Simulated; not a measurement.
The numbers below are computed, except where a source is named.
Os III, configuration [Xe] 4f14 5d6 (the NIST ground configuration).

Level of theory: Dirac Kohn-Sham, BLYP, spin-unpolarised, spherical densities, point nucleus; open shells fill j = l - 1/2 first (a radial shooting solver on a logarithmic mesh with Libxc functionals).

Energy parts (eV):
| part | energy |
|---|---|
| total | -470263.25 |
| kinetic | 534013.78 |
| electron-nucleus | -1177257.47 |
| Hartree | 182271.14 |
| exchange-correlation | -9290.70 |

Orbitals (lengths in bohr, moments of r in powers of bohr; r(max) is where P^2 peaks; r(90%) holds 90 % of the orbital's charge):
\begin{tabular}{lrrrrrr}
orbital & occ. & eigenvalue (eV) & r(90%) & <r^4> & r(max) & <r^2> \\ \hline
1s1/2 & 2 & -73794.19 & 0.0323 & 5.119e-07 & 0.01102 & 0.0004332 \\
2s1/2 & 2 & -12856.19 & 0.116 & 0.00007578 & 0.06358 & 0.006582 \\
2p1/2 & 2 & -12308.28 & 0.102 & 0.00004542 & 0.04709 & 0.004684 \\
2p3/2 & 4 & -10776.38 & 0.113 & 0.00006778 & 0.05415 & 0.005879 \\
3s1/2 & 2 & -3004.127 & 0.284 & 0.002782 & 0.1790 & 0.04289 \\
3p1/2 & 2 & -2759.368 & 0.276 & 0.002444 & 0.1674 & 0.03926 \\
3p3/2 & 4 & -2425.321 & 0.297 & 0.003286 & 0.1818 & 0.04577 \\
3d3/2 & 4 & -2015.881 & 0.270 & 0.002210 & 0.1421 & 0.03533 \\
3d5/2 & 6 & -1943.531 & 0.276 & 0.002417 & 0.1460 & 0.03711 \\
4s1/2 & 2 & -646.8485 & 0.620 & 0.06432 & 0.4052 & 0.2106 \\
4p1/2 & 2 & -544.2130 & 0.634 & 0.06966 & 0.4043 & 0.2162 \\
4p3/2 & 4 & -465.7032 & 0.682 & 0.09345 & 0.4344 & 0.2506 \\
4d3/2 & 4 & -297.4600 & 0.722 & 0.1167 & 0.4294 & 0.2697 \\
4d5/2 & 6 & -282.9229 & 0.739 & 0.1279 & 0.4388 & 0.2824 \\
5s1/2 & 2 & -108.0776 & 1.44 & 1.901 & 0.9143 & 1.139 \\
5p1/2 & 2 & -76.4618 & 1.60 & 2.852 & 0.9744 & 1.369 \\
4f5/2 & 6 & -70.0029 & 0.903 & 0.3138 & 0.4031 & 0.3769 \\
4f7/2 & 8 & -67.1974 & 0.917 & 0.3352 & 0.4078 & 0.3886 \\
5p3/2 & 4 & -64.2151 & 1.75 & 4.076 & 1.057 & 1.632 \\
5d3/2 & 4 & -23.3193 & 2.60 & 19.67 & 1.328 & 3.313 \\
5d5/2 & 2 & -22.1908 & 2.69 & 22.58 & 1.370 & 3.548 \\
\end{tabular}

The highest occupied level is 5d5/2 at -22.191 eV. The density falls to 0.001 e/bohr^3 at r = 3.68 bohr. For comparison, the ionisation energy in NIST's Atomic Spectra Database is 25 eV (theoretical). In exact Kohn-Sham theory the highest level is minus the ionisation energy, but local and semilocal functionals leave it too shallow, through self-interaction and a potential that decays too fast; potentials with the right tail come closer. Summed over all electrons, <r^2> = 42.65 bohr^2, which gives a Langevin (diamagnetic) susceptibility term of -33.8 x 10^-6 cm^3/mol.

Beside tabulated values, note that spin-unpolarised runs miss the spin-polarisation part of the exchange energy of open shells.

Timing: the calculation behind this took 0.25 s (wall time) on one thread (processor not recorded).
